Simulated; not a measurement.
Reactions of C2H6OSSi, SMILES `OC([SiH3])=CS`.

Calculated with an electronic-structure code (gas phase, PBE0-D4/def2-TZVP geometries, no zero-point term in ΔE). CCSD(T)/CBS adds triple-zeta CCSD(T) − MP2 to the extrapolated MP2 energy (def2 sets, frozen cores). This one scheme is used for every species. Double bonds are as drawn, so ΔE can hold a change between cis and trans. DFT in def2-TZVPP. B3LYP here is the variant with VWN-RPA as its local correlation; programs differ in this. def2 core potentials past Kr. For Te outer-core shells are correlated without core-valence functions, which leaves a few kJ/mol of doubt a bond. One conformer a species, not always the lowest.

```
                                               reaction  CCSD(T)/CBS(def2) (eV)
                     `O/C([SiH3])=C/S` → `CSC1O[SiH2]1`                   -0.36
     `O/C([SiH3])=C/S` + H₂Te → `O/C([TeH])=C\S` + SiH₄                    0.12
     `O/C([SiH3])=C/S` + HCl → `O/C([SiH3])=C\Cl` + H₂S                   -0.02
                   `O/C([SiH3])=C/S` → `CC1(O)[SiH2]S1`                   -0.80
                     `O/C([SiH3])=C/S` → `C[Si]1(S)CO1`                   -1.99
                    `O/C([SiH3])=C/S` → `[SiH3]O/C=C\S`                       ?
          `O/C([SiH3])=C/S` + H₂ → `C=C(O)[SiH3]` + H₂S                   -0.63
                      `O/C([SiH3])=C/S` → `S[SiH]1CCO1`                       ?
`O/C([SiH3])=C/S` + silanol → `O[SiH2]/C(O)=C/S` + SiH₄                       ?
                    `O/C([SiH3])=C/S` → `COC([SiH3])=S`                    0.19
```

Fill in the missing values. (Best estimate.)

The program gave: `O/C([SiH3])=C/S` → `[SiH3]O/C=C\S`: -0.98 eV; `O/C([SiH3])=C/S` → `S[SiH]1CCO1`: -2.42 eV; `O/C([SiH3])=C/S` + silanol → `O[SiH2]/C(O)=C/S` + SiH₄: -0.30 eV.

Largest T1 diagnostic: 0.017, for `COC([SiH3])=S`.

Wall times of runs on species here (2 to 12 atoms): PBE0-D4/def2-TZVPP single point (17 runs), 0.05 to 3.7 s each on 2 to 4 threads, plus one NVIDIA H100 GPU for one of the runs; CCSD(T)/def2-TZVPP single point (17 runs), 0.1 s to 4.2 min each on 2 to 4 threads, plus one NVIDIA H100 GPU for one of the runs. They ran on various AMD EPYC, Arm Neoverse and Intel Xeon processors (where recorded). Some hosts and some GPUs were shared with other jobs. The program was a development build.
